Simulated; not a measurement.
The numbers below are computed, except where a source is named.
Kinetic energies: the exact non-interacting value of the Kohn-Sham orbitals and orbital-free approximations, as 100 (|E| - |E exact|)/|E exact|, negative where the magnitude is too small. Species: Xe3+ [Kr] 4d10 5s2 5p3; Cs+ [Xe]; Fr [Rn] 7s1; Sr35+ [He] 2s1; Np13+ [Hg]. Level of theory: non-relativistic Kohn-Sham, r2SCAN, spin-polarised, spherical densities, point nucleus; meta-GGA in the generalised Kohn-Sham scheme (a radial shooting solver on a logarithmic mesh with Libxc functionals). Every spin shell is full or empty, so the densities are truly spherical. Functionals are evaluated on that one density, not self-consistently.

| functional | Xe3+ | Cs+ | Fr | Sr35+ | Np13+ |
|---|---|---|---|---|---|
| exact (hartree) | 7229.98 | 7553.89 | 22475.5 | 1585.91 | 26288.8 |
| Thomas-Fermi | -5.18 | -5.16 | -4.47 | -9.94 | -4.38 |
| von Weizsacker | -59.43 | -59.70 | -65.58 | -7.54 | -66.25 |
| TF + vW | +35.38 | +35.14 | +29.95 | +82.51 | +29.37 |
| TF + vW/9 | -0.67 | -0.68 | -0.65 | +0.33 | -0.63 |
| revAPBEK | +0.28 | +0.27 | +0.20 | +0.89 | +0.20 |
| Perdew 92 | -0.67 | -0.67 | -0.64 | +0.35 | -0.62 |
| Thakkar | -0.60 | -0.61 | -0.78 | +0.31 | -0.79 |
| Pearson | -0.90 | -0.90 | -0.79 | -4.09 | -0.77 |
| LKT | +18.66 | +18.50 | +15.44 | +54.44 | +15.12 |
| PG1 | +14.64 | +14.51 | +12.03 | +47.28 | +11.78 |
| Ernzerhof | -0.41 | -0.42 | -0.45 | +3.15 | -0.44 |

Run times: 5 timed runs behind this took 0.16 to 0.71 s of wall time each (median 0.46 s), on one thread (processor not recorded).
